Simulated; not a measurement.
Someone proposes this structure and relaxes it. H5Si3 (charge -1), drawn as [SiH2]=[Si-][SiH3].

```xyz
8

Si     0.4097    -0.8676    -0.6669
Si     2.0617     0.0779     0.0299
Si    -1.6158    -0.1343    -0.0793
H      3.3990    -0.3990    -0.3526
H      1.9198     1.2411     0.9182
H     -2.6444    -0.9771    -0.7068
H     -1.7787     1.2571    -0.5261
H     -1.7514    -0.1979     1.3835
```
Charge -1, spin multiplicity 1.

Describe the outcome of relaxing it with B3LYP (VWN5)-D3(BJ)/def2-TZVPD, restricted.

After 9 energy evaluations the energy has fallen by 89.4 kJ/mol and the intended bonds are there. The end point (Cs): first-order saddle, 132i cm⁻¹. The lowest imaginary mode moves mainly H7, H8, H6. The symmetry of the start probably held the run here.
Pushed off the saddle, the structure relaxes by a further 6.62 kJ/mol and now the bonds are those of the previous point (now against before: another conformation, H–Si–Si–Si torsions 0/122/123/180° against 0/63/180°). The end point (Cs): minimum.

Final geometry:
```xyz
8

Si     0.4678    -1.6145    -0.4252
Si     1.8295     0.0694    -0.1285
Si    -1.3892    -0.2216     0.0488
H      3.3231    -0.0338    -0.2678
H      1.5687     1.5023     0.2317
H     -2.4002    -0.1826    -1.0681
H     -1.1753     1.2277     0.3765
H     -2.2250    -0.7212     1.1991
```

Another start of this set ends 1.47 kJ/mol lower at this level ([SiH-]1[SiH2][SiH2]1; Cs). Bonds are judged by distance (1.2 times the sum of covalent radii, 1.32 for bridging hydrogen, 1.5 where pieces are held stiffly; atoms across a flat four-ring of two O, N, S or halogen bridges, and doubly bridged s-block atoms, are not joined).
